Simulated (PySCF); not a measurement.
Job file and geometry (Å, from GFN2-xTB) of an NMR shielding run on `[CH2](C)[AlH][C]#CC[SiH3]`, C$_{5}$H$_{11}$AlSi, GIAO PBE0/pcSseg-1 NMR shielding, non-relativistic, gas phase in PySCF; density fitting, a coarse starting grid and PySCF grid level 2 are the driver's defaults:

```
$ OMP_NUM_THREADS=1 python probes_run.py task.json out

{"job": {"kind": "nmr", "xc": "PBE0", "basis": "pcSseg-1"}, "charge": 0, "multiplicity": 1}
C     -2.256986    -0.056799    -1.239198
C     -2.829038     1.091013    -0.387009
Al    -1.462828     1.691250     0.960725
C      0.292605     0.892683     1.094737
C      1.381306     0.348406     1.134020
C      2.658103    -0.319360     1.150137
Si     2.729973    -1.686436    -0.189464
H     -1.978268    -0.901762    -0.609236
H     -1.357659     0.265074    -1.764624
H     -2.977392    -0.406777    -1.979611
H     -3.762640     0.746895     0.084112
H     -3.145543     1.903350    -1.059191
H     -1.843144     2.840805     1.929649
H      3.451201     0.413245     0.978300
H      2.824105    -0.756409     2.138420
H      1.681873    -2.671585     0.079052
H      4.053371    -2.311181    -0.107900
H      2.532202    -1.076094    -1.504554
```

Q: Write the output of this run.

A: 
```
coarse grid: 15504 points
cycle   1  E = -728.3637642685  dE =  3.054e-01  |g| = 5.377e-01  |ddm| = 3.933e+00
cycle   2  E = -728.3293314740  dE =  3.443e-02  |g| = 6.408e-01  |ddm| = 1.352e+00
cycle   3  E = -728.4378615813  dE = -1.085e-01  |g| = 1.472e-01  |ddm| = 7.219e-01
cycle   4  E = -728.4428081006  dE = -4.947e-03  |g| = 5.588e-02  |ddm| = 1.449e-01
cycle   5  E = -728.4436032442  dE = -7.951e-04  |g| = 9.392e-03  |ddm| = 4.750e-02
cycle   6  E = -728.4436229397  dE = -1.970e-05  |g| = 3.175e-03  |ddm| = 1.305e-02
cycle   7  E = -728.4436258308  dE = -2.891e-06  |g| = 4.195e-04  |ddm| = 3.864e-03
final grid: 138952 points
cycle   8  E = -728.4851411905  dE = -2.341e-05  |g| = 7.293e-03  |ddm| = 4.436e-02
cycle   9  E = -728.4851346563  dE =  6.534e-06  |g| = 8.820e-03  |ddm| = 1.464e-02
cycle  10  E = -728.4851549434  dE = -2.029e-05  |g| = 1.444e-03  |ddm| = 7.582e-03
cycle  11  E = -728.4851554450  dE = -5.017e-07  |g| = 3.889e-04  |ddm| = 1.393e-03
cycle  12  E = -728.4851554800  dE = -3.499e-08  |g| = 8.390e-05  |ddm| = 3.241e-04
cycle  13  E = -728.4851554818  dE = -1.752e-09  |g| = 2.548e-05  |ddm| = 1.111e-04
cycle  14  E = -728.4851554820  dE = -1.789e-10  |g| = 2.868e-06  |ddm| = 3.040e-05
converged SCF energy = -728.4851554820

GIAO shielding tensors (ppm)
atom      isotropic    diamagn.    paramagn.     s11        s22        s33       span
  0 C      174.008     250.735     -76.727    167.535    170.963    183.525     15.990
  1 C      175.590     252.213     -76.623    155.080    184.358    187.333     32.253
  2 Al     316.291     798.442    -482.151    218.686    350.018    380.169    161.483
  3 C       92.098     255.330    -163.232     -0.360     16.600    260.056    260.416
  4 C       65.052     272.885    -207.834    -37.039    -29.858    262.051    299.091
  5 C      184.664     254.564     -69.901    173.894    176.158    203.940     30.047
  6 Si     416.482     879.528    -463.046    387.098    403.984    458.365     71.267
  7 H       30.424      34.183      -3.758     26.715     28.818     35.740      9.025
  8 H       30.424      34.208      -3.785     26.723     28.807     35.741      9.018
  9 H       30.245      30.124       0.121     24.833     28.408     37.494     12.661
 10 H       31.005      29.897       1.108     26.657     29.178     37.181     10.525
 11 H       31.004      29.931       1.073     26.655     29.175     37.183     10.527
 12 H       26.611      29.259      -2.647     23.410     24.646     31.778      8.369
 13 H       29.719      27.963       1.756     24.475     28.176     36.505     12.030
 14 H       29.718      27.879       1.838     24.476     28.178     36.500     12.025
 15 H       27.695      29.640      -1.946     24.836     26.220     32.028      7.193
 16 H       27.695      27.955      -0.260     24.327     25.243     33.515      9.187
 17 H       27.695      29.661      -1.966     24.833     26.225     32.026      7.193
```

Size and cost of the density-fitted run: 188 basis functions, 42 s wall time on 1 thread of an Arm Neoverse V1, shared host; peak memory 0.89 GiB.
